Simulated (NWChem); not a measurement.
```
          SMILES  formula  geometry optimised at
-  -------------  -------  ---------------------
A  BrC(Br)(Br)Cl   CBr3Cl          PBE0/def2-SVP
B     Br[SiH2]Br  SiH2Br2          PBE0/def2-SVP
C     C[SiH](C)C  C3H10Si          PBE0/def2-SVP
D       CC(Br)Br  C2H4Br2          PBE0/def2-SVP
```

Task: Rank by dipole moment, lowest first, as NWChem gives it at TPSS/def2-TZVPD.

Result: A (0.04 D), C (0.55 D), B (1.03 D), D (1.97 D)
